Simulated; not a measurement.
Results of a calculation; reference values are marked as such.
All-electron atom: the tantalum ion Ta3+ in [Kr] 4d10 4f14 5s1.75 5p6 5d2 6s0.25 (fractional occupations, a model configuration).

Code: a radial shooting solver on a logarithmic mesh with Libxc functionals. Model: scalar-relativistic Kohn-Sham, exchange-only B88, spin-polarised, spherical densities, point nucleus; open shells are filled with parallel spins first (spin-orbit coupling, left out, can overturn this in heavy ions).

Energy parts (hartree):
| part | energy |
|---|---|
| total | -15599.3035 |
| kinetic | 17146.7743 |
| electron-nucleus | -38459.0615 |
| Hartree | 6024.3216 |
| exchange | -311.3379 |

Orbitals (lengths in bohr, moments of r in powers of bohr; r(max) is where P^2 peaks):
orbital  occ.  eigenvalue (hartree)   r(max)   <1/r>
1s up       1             -2477.215  0.01167   85.47
1s down     1             -2477.214  0.01167   85.47
2s up       1             -426.4942  0.06684   19.97
2s down     1             -426.4898  0.06684   19.97
2p up       3             -373.8674  0.05476   18.15
2p down     3             -373.8638  0.05476   18.15
3s up       1             -98.50808   0.1886   7.390
3s down     1             -98.50667   0.1886   7.390
3p up       3             -82.85939   0.1865   6.836
3p down     3             -82.85780   0.1865   6.836
3d up       5             -64.60801   0.1519   6.464
3d down     5             -64.60518   0.1519   6.464
4s up       1             -20.92038   0.4288   3.136
4s down     1             -20.91615   0.4288   3.135
4p up       3             -15.78818   0.4495   2.851
4p down     3             -15.78386   0.4495   2.851
4d up       5              -9.22261   0.4614   2.532
4d down     5              -9.21688   0.4614   2.532
4f up       7              -1.96750   0.4412   2.003
4f down     7              -1.95384   0.4409   2.012
5s up       1              -3.74927   0.9877   1.216
5s down  0.75              -3.69889   0.9846   1.224
5p up       3              -2.50394    1.121   1.024
5p down     3              -2.43917    1.116   1.033
5d up       2              -1.10575    1.500  0.6980
5d down     0              -1.01910    1.481  0.7044
6s up    0.25              -1.02633    2.432  0.4799
6s down     0              -0.94069    2.447  0.4707

The highest occupied level is 6s up at -27.928 eV. Spin moment in Bohr magnetons: 2.5. The density falls to 0.001 e/bohr^3 at r = 3.54 bohr. Summed over all electrons, <r^2> = 36.36 bohr^2, which gives a Langevin (diamagnetic) susceptibility term of -28.8 x 10^-6 cm^3/mol.

Run time: the calculation behind this took 0.42 s of wall time on one thread (processor not recorded).
